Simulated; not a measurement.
System: PH5, charge 0, singlet.
wB97X-D3(BJ)/def2-SVP geometry:
```xyz
6

P     -0.3686     0.1439    -0.0660
H      1.6991     0.0431    -0.2198
H      0.5242     0.4882     0.9593
H      0.3290    -0.8214    -0.8065
H      1.0750    -1.1261     0.7164
H      1.9012    -0.7423     0.3404
```
Charge 0, spin multiplicity 1.

Hartree-Fock and CCSD correlation energies in hartree. Radicals and triplets start from unrestricted determinants; spin-orbit coupling is neglected. Cores are frozen in correlated methods. No relativity. The restricted determinant of H5P (saddle point or complex, singlet) is unstable towards broken spin symmetry in at least one set run.

| basis | X | E(HF) | E(corr, CCSD) |
|---|---|---|---|
| cc-pV(T+d)Z | 3 | -343.41920 | -0.27663 |
| cc-pV(Q+d)Z | 4 | -343.42353 | -0.28750 |
| cc-pV(5+d)Z | 5 | -343.42444 | withheld |

Task: Fit E(corr) = E∞ + A/X³ to X = 3 and 4, predict X = 5, and compare with the run.

Result: A = (-0.27663 - (-0.28750))/(1/27 - 1/64) = 0.5077; E∞ = -0.28750 - A/64 = -0.29543; at X = 5, E∞ + A/125 = -0.29137. The run gave -0.29091, 0.46 mEh above the prediction. The same form on X = 4 and 5 gives E∞ = -0.29449, 0.94 mEh above the first estimate.
